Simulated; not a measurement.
Consider the formal exchange of groups at the Sn–Br bond: `[F][SnH2][Br]` + `C[SiH2]C(O)O` → `C[SiH2][SnH2][F]` + `OC(O)Br`.

Program: an electronic-structure code. Geometries: PBE0-D4/def2-TZVP. ΔE: electronic, gas phase. CBS: MP2 limit from def2 TZ/QZ plus the TZ coupled-cluster correction, frozen cores. DFT in def2-TZVPP. B3LYP here is the variant with VWN-RPA as its local correlation; programs differ in this. def2 core potentials past Kr. For Br, Sn outer-core shells are correlated without core-valence functions, which leaves a few kJ/mol of doubt a bond. Scalar relativity is left out up to krypton. Each species was taken in one conformer, which may not be the lowest.

```tsv
level	ΔE (kJ/mol)
B3LYP-D4	91.5
HF/def2-TZVPP	113.3
```

Q: What does CCSD(T)/CBS give? (Estimate.)

A: the program gave: +97.8 kJ/mol. The listed levels differ from it by -6.3, 15.5 kJ/mol.

Largest T1 diagnostic among the species: 0.013.

From PBE to PBE0 (25 % exact exchange), in def2-TZVPP and without D4, ΔE moves by +7.2 kJ/mol. In def2-TZVPP, CCSD(T) changes the Hartree–Fock value by −21.3 kJ/mol (the triples alone add −3.1 kJ/mol) and MP2 changes it by −19.9 kJ/mol.

CCSD(T)/CBS has its own doubt, a few kJ/mol and more with outer-core shells, so smaller differences from it don't rank the levels.

Wall times of runs on species here (5 to 13 atoms): PBE0-D4/def2-TZVPP single point (4 runs), 1.1 to 3.6 s each on 2 to 4 threads; CCSD(T)/def2-TZVPP single point (4 runs), 3.6 s to 2.1 min each on 2 to 4 threads, plus one NVIDIA H100 GPU for one of the runs. They ran on various AMD EPYC, Arm Neoverse and Intel Xeon processors. The hosts and some GPUs were shared with other jobs. The program was a development build.
